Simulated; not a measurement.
Reactions of C2H7ClOSi (`C[Si](C)(O)Cl`).

Gas-phase electronic energies from the program, PBE0-D4/def2-TZVP geometries. CBS: MP2 limit from def2 TZ/QZ plus the TZ coupled-cluster correction, frozen cores. DFT in def2-TZVPP. def2 core potentials past Kr. For Br, Ga, Se, W outer-core shells are correlated without core-valence functions, which leaves a few kJ/mol of doubt a bond. Scalar relativity is left out up to krypton. One conformer a species, not always the lowest.

```csv
reaction,HF/CBS(def2) (eV),PBE-D4 (eV)
`C[Si](C)(O)Cl` + `BN[SiH2]O` → `BN[SiH2]OC` + `C[SiH](O)Cl`,0.98,1.16
`C[Si](C)(O)Cl` + `OC(F)[SeH]` → `C[Se]C(O)F` + `C[SiH](O)Cl`,0.58,0.67
`C[Si](C)(O)Cl` + `[OH][Ga]([Br])[O][SiH3]` → `C[O][Ga]([Br])[O][SiH3]` + `C[SiH](O)Cl`,1.02,1.17
`C[Si](C)(O)Cl` + `[OH][W]([F])(=[S])=[S]` → `C[O][W]([F])(=[S])=[S]` + `C[SiH](O)Cl`,0.79,0.94
```

Task: Give the CCSD(T)/CBS values in the same order. (Best estimate.)

Result: Computed: 1.19, 0.63, 1.20, 0.97 eV.

Largest T1 diagnostic: 0.022, for `[OH][W]([F])(=[S])=[S]`.

Wall times of runs on species here: CCSD(T)/def2-TZVPP single point (10 runs), 3.8 s to 5.9 min each. They ran on 2 to 8 threads of various AMD EPYC and Arm Neoverse processors (where recorded), plus one NVIDIA H100 GPU for 2 of the runs. Some shared hosts and GPUs; development build.
